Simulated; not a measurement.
The numbers below are computed, except where a source is named.
Rh II, 44 electrons, occupied as [Ar] 3d10 4s2 4p5.5 4d8.5 (fractional occupations, a model configuration).

Code: a radial shooting solver on a logarithmic mesh with Libxc functionals. Model: scalar-relativistic Kohn-Sham, LDA (Slater exchange, Perdew-Wang correlation), spin-polarised, spherical densities, point nucleus; open shells are filled with parallel spins first (spin-orbit coupling, left out, can overturn this in heavy ions).

Energy parts (hartree):
part                        energy
total                  -4778.42015
kinetic                 4947.45096
electron-nucleus      -11524.96666
Hartree                 1932.71345
exchange-correlation    -133.61789

Orbitals (lengths in bohr, moments of r in powers of bohr; r(90%) holds 90 % of the orbital's charge):
1s up: occ. 1; eigenvalue (hartree) -845.9216; r(90%) 0.0586
1s down: occ. 1; eigenvalue (hartree) -845.9173; r(90%) 0.0586
2s up: occ. 1; eigenvalue (hartree) -122.9504; r(90%) 0.219
2s down: occ. 1; eigenvalue (hartree) -122.9390; r(90%) 0.219
2p up: occ. 3; eigenvalue (hartree) -110.3013; r(90%) 0.202
2p down: occ. 3; eigenvalue (hartree) -110.2907; r(90%) 0.202
3s up: occ. 1; eigenvalue (hartree) -22.22380; r(90%) 0.577
3s down: occ. 1; eigenvalue (hartree) -22.21305; r(90%) 0.577
3p up: occ. 3; eigenvalue (hartree) -18.06529; r(90%) 0.590
3p down: occ. 3; eigenvalue (hartree) -18.05357; r(90%) 0.589
3d up: occ. 5; eigenvalue (hartree) -11.39301; r(90%) 0.589
3d down: occ. 5; eigenvalue (hartree) -11.37907; r(90%) 0.589
4s up: occ. 1; eigenvalue (hartree) -3.37109; r(90%) 1.42
4s down: occ. 1; eigenvalue (hartree) -3.31722; r(90%) 1.42
4p up: occ. 3; eigenvalue (hartree) -2.19224; r(90%) 1.60
4p down: occ. 2.5; eigenvalue (hartree) -2.13859; r(90%) 1.60
4d up: occ. 5; eigenvalue (hartree) -0.54470; r(90%) 2.44
4d down: occ. 3.5; eigenvalue (hartree) -0.49988; r(90%) 2.51
5s up: occ. 0; eigenvalue (hartree) -0.41769; r(90%) 4.25
5s down: occ. 0; eigenvalue (hartree) -0.40234; r(90%) 4.33
5p up: occ. 0; eigenvalue (hartree) -0.23737; r(90%) 5.53
5p down: occ. 0; eigenvalue (hartree) -0.22896; r(90%) 5.66
5d up: occ. 0; eigenvalue (hartree) -0.07262; r(90%) 11.7
5d down: occ. 0; eigenvalue (hartree) -0.07131; r(90%) 12.0
4f up: occ. 0; eigenvalue (hartree) -0.03243; r(90%) 24.5
4f down: occ. 0; eigenvalue (hartree) -0.03241; r(90%) 24.6

The highest occupied level is 4d down at -13.602 eV. Spin moment in Bohr magnetons: 2. Summed over all electrons, <r^2> = 37.04 bohr^2, which gives a Langevin (diamagnetic) susceptibility term of -29.3 x 10^-6 cm^3/mol. The density falls to 0.001 e/bohr^3 at r = 3.74 bohr.

The run behind this took 0.33 s (wall time) on one thread (processor not recorded).
